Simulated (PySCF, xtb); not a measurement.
# Ranking isomers of C2HFSi

4 gas-phase structures of C2HFSi, found in a search over its isomers (lower ones may exist). Each was relaxed with GFN2-xTB:

A. `FC=C=[Si]`, a singlet
B. `C#C[Si]F`, a singlet
C. `FC#C[SiH]`, a singlet
D. `[C]=C=[SiH]F`, a singlet

Question: Make a reasoned guess at their ranking by r2SCAN-D4/def2-SVP single-point energy.

Answer: Calculated order at r2SCAN-D4/def2-SVP: B (0.0), A (40.8), D (43.4), C (60.4) kcal/mol.

Energies above the lowest of each column, in kcal/mol; the last columns are at PBE0-D3(BJ)/def2-SVP geometries and were run for some of them only (a dash: not run or not comparable):

```tsv
structure	GFN2-xTB	HF/STO-3G	r2SCAN-D4/def2-SVP	PBE0-D3(BJ)/def2-SVP	CCSD(T)/def2-SVP + ΔMP2/def2-TZVPP
B	0.0	0.0	0.0	0.0	0.0
A	42.4	53.7	40.8	36.1	48.6
D	26.4	77.5	43.4	42.9	42.1
C	43.8	32.2	60.4	–	–
```

Every level run on B puts it lowest or level with the lowest. CCSD(T)/def2-SVP + ΔMP2/def2-TZVPP orders those it was run on as B (0.0), D (42.1), A (48.6) kcal/mol. Frequencies (GFN2-xTB) were run for A, B, D alone. The ΔMP2 step shifts differences by up to 8.7 kcal/mol, which makes them less sure. ΔMP2 is the change of the MP2 energy from the smaller to the larger basis.

Over these structures GFN2-xTB departs from r2SCAN-D4/def2-SVP by 8.8 kcal/mol on average once a common shift is removed. The r2SCAN-D4/def2-SVP energy: about 4.5 s on a shared host (PySCF 2.14.0, xtb 6.7.1).

Hardware used for the timed runs behind this: 2 threads of Arm Neoverse V1. The machines were shared with other jobs.
